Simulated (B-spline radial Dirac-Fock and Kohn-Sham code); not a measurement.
X-ray lines that fill the L1 vacancy in Th³⁺

System: Th³⁺, configuration [Rn] 5f1, inside a Watson sphere of charge -3 and radius 1.6 Å (a model of the Madelung potential; inside it an electron's potential energy is raised by 27.0 eV).

The run's input, task.json:

```json
{"items": [{
  "Z": 90,
  "q": 3,
  "cfg": [[1, 0, 2], [2, 0, 2], [2, 1, 6], [3, 0, 2], [3, 1, 6], [3, 2, 10], [4, 0, 2], [4, 1, 6], [4, 2, 10], [4, 3, 14], [5, 0, 2], [5, 1, 6], [5, 2, 10], [5, 3, 1], [6, 0, 2], [6, 1, 6]],
  "A": 232,
  "rrms": 5.7848,
  "watson": [-3, 1.6],
  "do": ["binding", "quiet", "decay"],
  "holes": ["K", "L1", "L2", "L3", "M1", "M2", "M3", "M4", "M5", "N1", "N2", "N3", "N4", "N5", "N6", "N7"]
}]}
```

Command: `python xray_run.py task.json out`

These are calculated numbers from a B-spline atomic structure program; the model is a relativistic independent-particle model: LDA orbitals of the hole state, radiative multipoles to third order, Auger rates from the Coulomb interaction with a continuum orbital, Dirac-Fock energies.

```tsv
line	multipole	energy (eV)	rate (s⁻¹)	share (%)
L1-L2	E1	784.9	4.25e+11	0.0128
L1-L3	E1	4177.6	1.63e+14	4.88
Lβ4 (L1-M2)	E1	15640.4	1.15e+15	34.5
Lβ3 (L1-M3)	E1	16424.5	1.06e+15	31.8
L1-M4	E2	16985.1	5.10e+13	1.53
L1-M5	E2	17143.7	7.60e+13	2.28
Lγ2 (L1-N2)	E1	19300.6	3.08e+14	9.22
Lγ3 (L1-N3)	E1	19504.4	3.21e+14	9.61
L1-N4	E2	19759.2	8.30e+12	0.249
L1-N5	E2	19796.9	1.33e+13	0.399
L1-O2	E1	20242.3	7.32e+13	2.19
Lγ4 (L1-O3)	E1	20288.5	7.74e+13	2.32
L1-O4	E2	20383.1	1.46e+12	0.0436
L1-O5	E2	20389.9	2.36e+12	0.0707
L1-P2	E1	20451.9	1.36e+13	0.406
L1-P3	E1	20460.0	1.39e+13	0.417
```

The listed lines hold 100.0 % of the radiative rate. The radiative width is 2.20 eV in the length form and 2.21 eV in the velocity form; the two differ because the transition energies are not eigenvalue differences of the potential that gave the orbitals.
